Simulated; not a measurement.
Reactions of `C=C(S)Cl`.

Program: an electronic-structure code. Geometries: PBE0-D4/def2-TZVP. ΔE: electronic, gas phase. CCSD(T)/CBS is the MP2 limit (def2-TZVPP, def2-QZVPP) plus CCSD(T) − MP2 in def2-TZVPP, frozen cores. This one scheme is used for every species, atoms too. Functionals use def2-TZVPP. Open shells (•) are unrestricted, without spin–orbit coupling. Spin–orbit coupling would lower the free atoms: a little for C, Cl, S. One conformer a species, not always the lowest.

| reaction | PBE-D4 (eV) | B2PLYP (eV) |
| --- | --- | --- |
| `C=C(S)Cl` + H–F → `C=C(F)S` + HCl | 0.14 | 0.12 |
| `C=C(S)Cl` + CH₃OH → `C=C(Cl)OC` + H₂S | 0.00 | -0.01 |
| `C=C(S)Cl` → 2 C• + Cl• + 3 H• + S• | 27.08 | 25.73 |
| `C=C(S)Cl` + `BS` → `BSC(=C)Cl` + H₂S | -0.02 | 0.02 |
| `C=C(S)Cl` + H₂O → `C=C(O)S` + HCl | -0.06 | -0.06 |

(1) Give the CCSD(T)/CBS values in the same order. (Best estimate.)

Largest T1 diagnostic: 0.015, for `BS`.

Results:

(1) Computed: 0.25, 0.04, 26.06, -0.01, 0.02 eV.

Wall-clock times of runs on species here: PBE0-D4/def2-TZVP vibrational analysis (10 runs), 0.8 s to 1.7 min each. They ran on 2 to 4 threads of various AMD EPYC and Arm Neoverse processors (where recorded). Some shared hosts; development build.
